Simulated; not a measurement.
The numbers below are computed, except where a source is named.
All-electron atom: the lawrencium ion Lr11+ in [Rn] 5f6. Level of theory: scalar-relativistic Kohn-Sham, PBE, spin-polarised, spherical densities, finite nucleus; open shells are filled with parallel spins first (spin-orbit coupling, left out, can overturn this in heavy ions); Fermi nuclear charge, rms radius 5.95 fm (estimated from 0.836 A^(1/3) + 0.57 fm) (a radial shooting solver on a logarithmic mesh with Libxc functionals).

X-ray form factor f0, the Fourier transform of the density (f0(0) = 92):

| sin(theta)/lambda (1/angstrom) | f0 (electrons) |
|---|---|
| 0.05 | 91.472 |
| 0.1 | 89.936 |
| 0.15 | 87.519 |
| 0.2 | 84.413 |
| 0.25 | 80.839 |
| 0.3 | 77.018 |
| 0.4 | 69.360 |
| 0.5 | 62.442 |
| 0.6 | 56.577 |
| 0.8 | 47.484 |
| 1 | 40.657 |
| 1.25 | 34.117 |
| 1.5 | 29.028 |
| 2 | 21.358 |

The run behind this needed 0.31 s (wall time) on one thread (processor not recorded).
